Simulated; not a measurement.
Kinetic energies: the exact non-interacting value of the Kohn-Sham orbitals and orbital-free approximations, as 100 (|E| - |E exact|)/|E exact|, negative where the magnitude is too small. Species: Xe [Xe]; Kr3+ [Ar] 3d10 4s2 4p3; Am2+ [Rn] 5f7. Method: non-relativistic Kohn-Sham, r2SCAN, spin-polarised, spherical densities, point nucleus; meta-GGA in the generalised Kohn-Sham scheme; computed with a radial shooting solver on a logarithmic mesh with Libxc functionals. Every spin shell is full or empty, so the densities are truly spherical. Functionals are evaluated on that one density, not self-consistently.

[
 {"functional": "exact (hartree)", "Xe": "7232.24", "Kr3+": "2749.62", "Am2+": "27695.0"},
 {"functional": "Thomas-Fermi", "Xe": "-5.18", "Kr3+": "-5.87", "Am2+": "-4.35"},
 {"functional": "von Weizsacker", "Xe": "-59.46", "Kr3+": "-53.54", "Am2+": "-66.58"},
 {"functional": "TF + vW/5", "Xe": "+2.93", "Kr3+": "+3.42", "Am2+": "+2.34"},
 {"functional": "revAPBEK", "Xe": "+0.29", "Kr3+": "+0.34", "Am2+": "+0.19"},
 {"functional": "Perdew 92", "Xe": "-0.67", "Kr3+": "-0.70", "Am2+": "-0.63"},
 {"functional": "LKT", "Xe": "+18.63", "Kr3+": "+21.88", "Am2+": "+14.95"},
 {"functional": "PG1", "Xe": "+14.62", "Kr3+": "+17.29", "Am2+": "+11.63"},
 {"functional": "DePristo-Kress", "Xe": "-0.11", "Kr3+": "-0.06", "Am2+": "-0.18"},
 {"functional": "Ernzerhof", "Xe": "-0.41", "Kr3+": "-0.36", "Am2+": "-0.44"}
]

Timing: 3 timed runs behind this took 0.24 to 0.44 s of wall time each, on one thread (processor not recorded).
